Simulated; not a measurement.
Results of a calculation; reference values are marked as such.
All-electron atom: Ru2+ in [Kr] 4d6. Level of theory: non-relativistic Kohn-Sham, PBE, spin-polarised, spherical densities, point nucleus; open shells are filled with parallel spins first (spin-orbit coupling, left out, can overturn this in heavy ions); relativity is left out, which matters for an element this heavy (a radial shooting solver on a logarithmic mesh with Libxc functionals).

Local quantities along the radius. ELF = 1/(1 + alpha^2) is the electron localisation function; alpha = (tau - tau_W)/tau_unif compares the Pauli kinetic energy density with that of the uniform gas (summed over spins); 4 pi r^2 rho is in e/bohr; r v_xc is r times the local exchange-correlation potential of spin up (hartree bohr); -r V(r) is the screened charge that the Kohn-Sham potential of spin up presents (atomic units).

r (bohr),ELF,alpha,4 pi r^2 rho,r v_xc,-r V(r)
0.002328,1.000,0.02118,3.305,-0.1189,43.56
0.003105,0.999,0.02323,5.490,-0.1446,43.40
0.004141,0.999,0.02627,8.916,-0.1770,43.19
0.00548,0.999,0.03082,13.88,-0.2158,42.92
0.007308,0.999,0.03835,21.03,-0.2637,42.55
0.009748,0.997,0.05135,30.22,-0.3190,42.06
0.0129,0.994,0.07483,40.24,-0.3775,41.44
0.0172,0.985,0.1245,49.46,-0.4373,40.63
0.02294,0.946,0.2395,54.46,-0.4886,39.60
0.03036,0.792,0.5126,53.37,-0.5226,38.35
0.04049,0.456,1.093,48.55,-0.5410,36.76
0.054,0.308,1.497,47.63,-0.5661,34.84
0.07145,0.480,1.040,56.06,-0.6821,32.68
0.0953,0.725,0.6155,67.40,-0.8300,30.11
0.1271,0.725,0.6159,65.50,-0.8983,27.15
0.1682,0.427,1.160,51.08,-0.8744,23.96
0.2243,0.330,1.425,45.55,-0.9091,20.50
0.2992,0.661,0.7168,53.32,-1.131,17.07
0.3958,0.774,0.5408,47.49,-1.201,13.86
0.528,0.478,1.045,25.18,-1.030,10.90
0.7042,0.188,2.079,13.43,-0.8646,8.332
0.9392,0.670,0.7013,14.16,-1.153,6.391
1.243,0.764,0.5565,11.64,-1.224,4.769
1.657,0.551,0.9023,5.688,-1.080,3.632
2.211,0.226,1.851,1.843,-0.8160,2.961
2.925,0.054,4.180,0.4339,-0.5776,2.605
3.901,0.006,12.94,0.05902,-0.4472,2.450
5.203,0.000,71.81,0.003504,-0.2249,2.225

On this mesh the ELF has minima near r = 0.054, 0.19, 0.70 bohr, which separate the shells, and maxima near 0.11 (0.76), 0.40 (0.77), 1.1 (0.77).

Cost: the calculation behind this took 0.24 s on one thread (processor not recorded).
